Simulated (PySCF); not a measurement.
C2H9FGeSi.
Atom-mapped SMILES: `[CH3:1][SiH2:2][GeH2:3][CH2:4][F:5]` (hydrogens: H6, H7, H8 on C1; H9, H10 on Si2; H11, H12 on Ge3; H13, H14 on C4)

Geometry (PBE0-D3(BJ)/def2-SVP, Å), atoms numbered from 1 in this order:
```
atom  x, y, z in Å
C1    -1.7633    0.9530    0.2315
Si2   -1.2506   -0.8432   -0.0134
Ge3    1.0159   -0.9081   -0.7478
C4     1.9419    0.4899    0.3104
F5     1.4378    0.4858    1.5972
H6    -1.0667    1.4365    0.9329
H7    -2.7804    1.0213    0.6463
H8    -1.7419    1.5032   -0.7215
H9    -1.3401   -1.5936    1.2773
H10   -2.1373   -1.5307   -1.0047
H11    1.6885   -2.2713   -0.4896
H12    1.1910   -0.5620   -2.2426
H13    1.7677    1.4831   -0.1372
H14    3.0302    0.3218    0.3537
```

Level of theory: PBE0-D3(BJ)/def2-SVP geometry optimisation, gas phase (PySCF).

Masses are those of the commonest isotopes; rigid-rotor values at the optimised geometry. The values belong to one conformer with, in the numbering `[CH3:1][SiH2:2][GeH2:3][CH2:4][F:5]`, C1–Si2–Ge3–C4 40°, Si2–Ge3–C4–F5 38°.

What are A, B and C (GHz)?

Ia = 188.33, Ib = 278.20, Ic = 405.63 u·Å²; 505379 MHz·u·Å²/I gives 2684, 1817 and 1246 MHz, that is A = 2.6835, B = 1.8166, C = 1.2459 GHz.

Classify the top.

An asymmetric top. Ray's parameter κ = (2B − A − C)/(A − C) = -0.206; −1 is the prolate and +1 the oblate limit.

Is it planar, by Δ = Ic − Ia − Ib?

Not planar: Δ = Ic − Ia − Ib = -60.90 u·Å². For a rigid frame Δ = −2 Σ m c², so Σ m c² = 30.45 u·Å² lies off the ab plane: 12.38 from hydrogen and 18.07 from heavier atoms. The atom farthest from that plane is 1.84 Å away.

Give the other two planar moments, Paa and Pbb, and the rms extents of the mass along the axes.

Paa = Σ m a² = (Ib + Ic − Ia)/2 = 247.75 and Pbb = Σ m b² = (Ia + Ic − Ib)/2 = 157.88 u·Å². With the mass M = 153.97 u, the rms extents √(P/M) along a, b and c are 1.27, 1.01, 0.44 Å.

Which types of transition are allowed, and where do some lines up to J = 4 fall?

The dipole components are |μa| = 0.23 D, |μb| = 0.16 D, |μc| = 1.36 D. Intensities carry the squares of the components, which stand as 0.03 : 0.01 : 1.00 (a : b : c). Some lines, for components of 0.1 D or more:

```json
{"type": "c", "branch": "Q", "J(Ka,Kc)": "3(2,2) ← 3(1,2)", "MHz": "1904", "lower level (cm⁻¹)": "0.703"}
{"type": "a", "branch": "R", "J(Ka,Kc)": "1(0,1) ← 0(0,0)", "MHz": "3063", "lower level (cm⁻¹)": "0.000"}
{"type": "b", "branch": "Q", "J(Ka,Kc)": "4(2,2) ← 4(1,3)", "MHz": "3345", "lower level (cm⁻¹)": "1.131"}
{"type": "b", "branch": "Q", "J(Ka,Kc)": "4(3,1) ← 4(2,2)", "MHz": "4467", "lower level (cm⁻¹)": "1.243"}
{"type": "c", "branch": "R", "J(Ka,Kc)": "1(1,0) ← 0(0,0)", "MHz": "4500", "lower level (cm⁻¹)": "0.000"}
{"type": "b", "branch": "Q", "J(Ka,Kc)": "3(2,2) ← 3(1,3)", "MHz": "5279", "lower level (cm⁻¹)": "0.591"}
{"type": "b", "branch": "Q", "J(Ka,Kc)": "3(3,1) ← 3(2,2)", "MHz": "5872", "lower level (cm⁻¹)": "0.767"}
{"type": "a", "branch": "R", "J(Ka,Kc)": "2(0,2) ← 1(0,1)", "MHz": "5922", "lower level (cm⁻¹)": "0.102"}
{"type": "b", "branch": "R", "J(Ka,Kc)": "2(1,2) ← 1(0,1)", "MHz": "6421", "lower level (cm⁻¹)": "0.102"}
{"type": "a", "branch": "R", "J(Ka,Kc)": "2(1,1) ← 1(1,0)", "MHz": "6696", "lower level (cm⁻¹)": "0.150"}
{"type": "b", "branch": "Q", "J(Ka,Kc)": "4(4,1) ← 4(3,2)", "MHz": "7818", "lower level (cm⁻¹)": "1.381"}
{"type": "c", "branch": "R", "J(Ka,Kc)": "2(2,0) ← 1(1,0)", "MHz": "9499", "lower level (cm⁻¹)": "0.150"}
{"type": "b", "branch": "R", "J(Ka,Kc)": "4(1,4) ← 3(0,3)", "MHz": "11027", "lower level (cm⁻¹)": "0.583"}
{"type": "a", "branch": "R", "J(Ka,Kc)": "4(2,3) ← 3(2,2)", "MHz": "12087", "lower level (cm⁻¹)": "0.767"}
{"type": "c", "branch": "R", "J(Ka,Kc)": "3(1,2) ← 2(0,2)", "MHz": "12096", "lower level (cm⁻¹)": "0.300"}
{"type": "a", "branch": "R", "J(Ka,Kc)": "4(3,2) ← 3(3,1)", "MHz": "12550", "lower level (cm⁻¹)": "0.963"}
{"type": "c", "branch": "R", "J(Ka,Kc)": "3(2,1) ← 2(1,1)", "MHz": "12677", "lower level (cm⁻¹)": "0.373"}
{"type": "a", "branch": "R", "J(Ka,Kc)": "4(3,1) ← 3(3,0)", "MHz": "12814", "lower level (cm⁻¹)": "0.964"}
{"type": "c", "branch": "R", "J(Ka,Kc)": "3(2,2) ← 2(1,2)", "MHz": "13500", "lower level (cm⁻¹)": "0.316"}
{"type": "c", "branch": "R", "J(Ka,Kc)": "3(3,0) ← 2(2,0)", "MHz": "14905", "lower level (cm⁻¹)": "0.467"}
{"type": "c", "branch": "R", "J(Ka,Kc)": "4(2,2) ← 3(1,2)", "MHz": "16172", "lower level (cm⁻¹)": "0.703"}
{"type": "b", "branch": "R", "J(Ka,Kc)": "4(4,1) ← 3(3,0)", "MHz": "20319", "lower level (cm⁻¹)": "0.964"}
```

Estimate the classical rotational partition function at 10 K, 25 K and 500 K.

Point group C1, symmetry number σ = 1; q = (√π/σ)·√((kT/h)³/(ABC)), k/h = 20836.6 MHz/K: 2160 at 10 K, 8550 at 25 K, 765000 at 500 K.

Not checked by PBE0-D3(BJ)/def2-SVP frequencies. These are rigid-rotor constants of the computed structure; measured ground-state constants (B0) also hold zero-point vibration. A rigid rotor knows nothing of internal rotation, which can split or shift real lines.

The run took 1.9 min of wall time on Arm Neoverse V2, one thread, no GPU (shared host), and the process peaked at 0.53 GiB of memory. These figures are those of the optimisation.
